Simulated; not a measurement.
Am10+, 85 electrons, occupied as [Hg] 5f3 6p2 (the NIST ground configuration). All-electron calculation, Dirac Kohn-Sham, PBE, spin-unpolarised, spherical densities, finite nucleus; open shells fill j = l - 1/2 first; Fermi nuclear charge, rms radius 5.9048 fm. Program: a radial shooting solver on a logarithmic mesh with Libxc functionals.

Spin-orbit splittings of the eigenvalues, e(l+1/2) - e(l-1/2), with zeta = 2 splitting/(2l+1) and mean radii in bohr:

shell	occ.	splitting (eV)	zeta (eV)	<r> j=l-1/2	<r> j=l+1/2
2p	6	4494	2996	0.04333	0.05398
3p	6	1044	696.1	0.1314	0.1505
3d	10	208.0	83.21	0.1295	0.1351
4p	6	276.9	184.6	0.3014	0.3386
4d	10	50.42	20.17	0.3339	0.3449
4f	14	13.52	3.863	0.3309	0.3362
5p	6	69.03	46.02	0.6461	0.7225
5d	10	10.62	4.247	0.7920	0.8166
5f	3	1.783	0.5095	1.030	1.044
6p	2	16.73	11.15	1.348	1.486

Timing: the run behind this took 0.16 s (wall time) on one thread (processor not recorded).
